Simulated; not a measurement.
Reaction (formal exchange of groups at a C–C bond): `C=CCC1BC1` + `CCF` → `C[C@@H](F)[C@@H]1BC1` + propene

Gas-phase electronic energies from the program, PBE0-D4/def2-TZVP geometries. CCSD(T)/CBS adds triple-zeta CCSD(T) − MP2 to the extrapolated MP2 energy (def2 sets, frozen cores). Functionals use def2-TZVPP. Each species was taken in one conformer, which may not be the lowest.

```
  level  ΔE (kcal/mol)
PBE0-D4           -5.1
 r2SCAN           -6.2
```

Question: What does CCSD(T)/CBS give? (Best estimate.)

Answer: the program gave: -5.0 kcal/mol. The listed levels differ from it by -0.1, -1.2 kcal/mol.

Largest T1 diagnostic among the species: 0.011.

CCSD(T)/CBS has its own doubt, a few kJ/mol and more with outer-core shells, so smaller differences from it don't rank the levels.

Wall-clock times of runs on species here: CCSD(T)/def2-TZVPP single point (4 runs), 9.5 s to 21 min each. They ran on 2 to 4 threads of Arm Neoverse V1 or Arm Neoverse V2 (where recorded). Some shared hosts; development build.
